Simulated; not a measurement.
InMe3 adduct: r2SCAN-D4/def2-TZVP single points on relaxed structures, gas phase. Core potentials for In, no spin–orbit coupling. Binding counts from free atoms in the multiplicity of their measured ground term, without zero-point energy. The structures are stationary points that may keep the symmetry of their start. Remarks come from the PBE and PBE0 runs and from stability tests at other levels; not every state was tested. HOMO above LUMO (over both spins in singlets and doublets, within one spin in higher multiplets; at PBE or PBE0), or a gap under 0.15 eV within one spin, warns that the state may not be the lowest or that an electron is smeared out.

```tsv
species	atoms	state	geometry	HOMO (eV)	LUMO (eV)	gap (eV)	vertical triplet (eV)	binding per atom (eV)	point group (within 0.1 Å)	remarks
In(NHMe2)Me3 (C5H16InN)	23	singlet	PBE-D4/def2-SVP	-5.53	0.06	5.59	5.11	3.69	–	gap within one spin near zero at PBE or PBE0 (triplet), HOMO above LUMO (triplet)
In(NH2tBu)Me3 (C7H20InN)	29	singlet	PBE-D4/def2-SVP	-5.46	-0.18	5.28	5.14	3.83	–	gap within one spin near zero at PBE or PBE0 (triplet), HOMO above LUMO (triplet)
```

Question: Estimate the rows for In(H2S)Me3 (C3H11InS) (singlet, r2SCAN-D4/def2-SVP geometry).

Answer: 
```tsv
species	atoms	state	geometry	HOMO (eV)	LUMO (eV)	gap (eV)	vertical triplet (eV)	binding per atom (eV)	point group (within 0.1 Å)	remarks
In(H2S)Me3 (C3H11InS)	16	singlet	r2SCAN-D4/def2-SVP	-5.77	-1.01	4.76	5.05	3.42	–	gap within one spin near zero at PBE or PBE0 (triplet), HOMO above LUMO (triplet)
```

The gap (eV) runs from 4.76 (In(H2S)Me3) to 5.59 (In(NHMe2)Me3). The vertical triplet (eV) runs from 5.05 (In(H2S)Me3) to 5.14 (In(NH2tBu)Me3).

Time and hardware: 12 of the runs behind this (inputs of 16 to 29 atoms) took 1.5 to 46 s of wall time each (median 7.3 s), on 2 threads of AMD EPYC 7R13, plus one NVIDIA H100 GPU for 8 of the runs. Among them: r2SCAN-D4/def2-TZVP single point (6 runs, 16 to 29 atoms), 2.8 to 46 s each on 2 threads, plus one NVIDIA H100 GPU for 4 of the runs; r2SCAN-D4/def2-SVP relaxation (16 atoms), 29 s on 2 threads. The times give a sense of scale, and aren't a controlled comparison. The hosts and some GPUs were shared, and the program was a development build.
